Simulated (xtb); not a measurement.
xtb input (GFN-FF):

```bash
xtb mol.xyz --gfnff --opt tight --chrg 0 --uhf 0
```
mol.xyz:
```
11

C     -1.93431127     0.08716731     0.35535192
C     -0.75443489     0.35236595    -0.56730188
C      0.56497054    -0.08049930     0.01824541
O      0.73112130    -0.58792262     1.09619992
O      1.59147201     0.17115359    -0.83087295
H     -1.81802030     0.61626239     1.30089247
H     -2.02155811    -0.97488479     0.58326737
H     -2.86220530     0.41703101    -0.11285936
H     -0.86969000    -0.16159067    -1.52561461
H     -0.66814695     1.41396254    -0.81502257
H      2.40152788    -0.13083210    -0.39105182
```

End of the output:

```
         :::::::::::::::::::::::::::::::::::::::::::::::::::::
         ::                     SUMMARY                     ::
         :::::::::::::::::::::::::::::::::::::::::::::::::::::
         :: total energy              -1.706123998464 Eh    ::
         :: gradient norm              0.000230941954 Eh/a0 ::
         ::.................................................::
         :: bond energy               -1.677606633507 Eh    ::
         :: angle energy               0.000919097197 Eh    ::
         :: torsion energy             0.001543836539 Eh    ::
         :: repulsion energy           0.113020499860 Eh    ::
         :: electrostat energy        -0.138746980490 Eh    ::
         :: dispersion energy         -0.004088545497 Eh    ::
         :: HB energy                  0.000000000000 Eh    ::
         :: XB energy                  0.000000000000 Eh    ::
         :: bonded atm energy         -0.001165272567 Eh    ::
         :: external energy            0.000000000000 Eh    ::
         :: add. restraining           0.000000000000 Eh    ::
         :: total charge               0.000000000000 e     ::
         :::::::::::::::::::::::::::::::::::::::::::::::::::::

           -------------------------------------------------
          |                Property Printout                |
           -------------------------------------------------

molecular dipole:
                 x           y           z       tot (Debye)
 q only:       -1.076       0.347      -0.465       3.107
           -------------------------------------------------
          |                Geometry Summary                 |
           -------------------------------------------------

      molecular mass/u    :       74.0786620
   center of mass at/Å    :        0.0695739      -0.0085620      -0.0007490
  moments of inertia/u·Å² :        0.4757666E+02   0.1323894E+03   0.1737940E+03
rotational constants/cm⁻¹ :        0.3543257E+00   0.1273337E+00   0.9699776E-01

 * 9 selected distances

     #   Z          #   Z                                           value/Å
Note: The following floating-point exceptions are signalling: IEEE_UNDERFLOW_FLAG IEEE_DENORMAL
normal termination of xtb
     1   6 C        2   6 C                                       1.5153406 (max)
     3   6 C        4   8 O                                       1.2108080
     3   6 C        5   8 O                                       1.3498500
     1   6 C        6   1 H                                       1.0909781
     1   6 C        7   1 H                                       1.0909781
     1   6 C        8   1 H                                       1.0914858
     2   6 C        9   1 H                                       1.0952152
     2   6 C       10   1 H                                       1.0952152
     5   8 O       11   1 H                                       0.9761365 (min)

 * 4 distinct bonds (by element types)

   Z      Z             #   av. dist./Å        max./Å        min./Å
   1 H    6 C           5     1.0927745     1.0952152     1.0909781
   6 C    6 C           1     1.5153406     1.5153406     1.5153406
   1 H    8 O           1     0.9761365     0.9761365     0.9761365
   6 C    8 O           2     1.2803290     1.3498500     1.2108080

optimized geometry written to: xtbopt.xyz

           -------------------------------------------------
          | TOTAL ENERGY               -1.706123998464 Eh   |
          | GRADIENT NORM               0.000230941954 Eh/α |
           -------------------------------------------------
########################################################################
[WARNING] Runtime exception occurred
-1- gfnff_setup: Could not read topology file.
########################################################################

------------------------------------------------------------------------
------------------------------------------------------------------------
 total:
 SCF:
 ANC optimizer:
```
